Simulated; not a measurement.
Values are calculated unless marked as measured or tabulated.
Mg2+, 10 electrons, occupied as [Ne]. Code: a radial shooting solver on a logarithmic mesh with Libxc functionals. Model: Dirac Kohn-Sham, PBE, spin-unpolarised, spherical densities, point nucleus.

Normalised radial functions P(r) = r R(r) (large component), r in bohr:

r,1s1/2,2s1/2,2p1/2
0.01047,0.7479,0.1896,0.0058
0.01279,0.8877,0.2248,0.0085
0.01575,1.0540,0.2666,0.0125
0.01923,1.2338,0.3114,0.0182
0.02368,1.4392,0.3620,0.0268
0.02892,1.6499,0.4130,0.0386
0.03561,1.8742,0.4654,0.0560
0.04349,2.0827,0.5110,0.0796
0.05355,2.2742,0.5469,0.1135
0.06541,2.4129,0.5621,0.1580
0.08053,2.4849,0.5471,0.2197
0.09836,2.4620,0.4918,0.2966
0.1211,2.3252,0.3807,0.3971
0.1479,2.0824,0.2147,0.5136
0.1821,1.7313,-0.0196,0.6523
0.2224,1.3364,-0.2934,0.7951
0.2739,0.9219,-0.6024,0.9402
0.3345,0.5731,-0.8847,1.0590
0.4118,0.3011,-1.1137,1.1387
0.503,0.1362,-1.2288,1.1543
0.6193,0.0480,-1.2146,1.0965
0.7564,0.0136,-1.0784,0.9729
0.9314,0.0027,-0.8473,0.7913
1.138,0.0004,-0.5935,0.5925
1.401,0.0000,-0.3542,0.3929
1.711,0.0000,-0.1831,0.2336
2.106,0.0000,-0.0751,0.1158
2.572,0.0000,-0.0250,0.0486

1s1/2: eigenvalue -1280.1 eV, 0 radial nodes, <r> = 0.131 bohr, 90 % of the charge inside 0.234 bohr. 2s1/2: eigenvalue -99.963 eV, 1 radial node at r = 0.179 bohr, <r> = 0.695 bohr, 90 % of the charge inside 1.10 bohr. 2p1/2: eigenvalue -66.894 eV, 0 radial nodes, <r> = 0.682 bohr, 90 % of the charge inside 1.16 bohr.

Time and hardware: the calculation behind this took 0.04 s on one thread (processor not recorded).
